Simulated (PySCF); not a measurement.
Species: C7H6S.
Cartesian coordinates in Å at the GFN2-xTB level; atoms count from 1:
```
atom  x, y, z in Å
C1    -3.4618   -0.0844    0.1413
C2    -2.0204   -0.0138    0.1342
C3    -0.8170    0.0335    0.1084
C4     0.5793    0.1040    0.1036
C5     1.4502   -0.4681   -0.7832
C6     2.7987   -0.1888   -0.4848
C7     2.9430    0.5894    0.6187
S8     1.4333    1.0047    1.3290
H9    -3.7859   -1.1240    0.1914
H10   -3.8634    0.3649   -0.7673
H11   -3.8550    0.4512    1.0050
H12    1.1270   -1.0670   -1.6161
H13    3.6244   -0.5533   -1.0700
H14    3.8468    0.9512    1.0677
```

Theory: PySCF, TDDFT wB97X-D/def2-SVPD, vertical, gas phase, core orbitals frozen in the response.

Ground-to-excited transition dipoles (e·a0, same axes as the geometry; the sign carries no meaning), for the states with f of 0.002 or more among the lowest 8:

```csv
state,E (hartree),μx,μy,μz
S1,0.1772,1.589,0.193,0.158
S4,0.2076,0.347,-0.381,-0.573
S7,0.2359,0.007,-0.134,0.096
S8,0.2469,-0.144,-0.303,-0.414
```

Q: Work out the oscillator strengths.

A: f = (2/3) ΔE |μ|² with ΔE in hartree (27.2114 eV).

| state | \|μ\|² (au) | \|μ\| (D) | f |
| --- | --- | --- | --- |
| S1 | 2.586 | 4.09 | 0.305 |
| S4 | 0.594 | 1.96 | 0.082 |
| S7 | 0.027 | 0.42 | 0.004 |
| S8 | 0.284 | 1.36 | 0.047 |

Q: What angle do the transition dipoles of S1 and S4 make?

A: |cos θ| = |μa·μb| / (|μa| |μb|) = 0.31, so θ ≈ 72° (taken between 0 and 90°, since the signs are arbitrary).

Q: What peak molar absorption coefficient would the strongest computed level give as a lone Gaussian band 0.4 eV wide at half height?

A: ε(max) = 2.175×10⁸ f / FWHM, with the width in cm⁻¹. S1: 2.175×10⁸ × 0.3054 / 3226 ≈ 21000 L mol⁻¹ cm⁻¹.

Run time: the TDDFT wB97X-D/def2-SVPD run behind this (14 atoms in its input) took 32 s of wall time on one thread (processor not recorded).
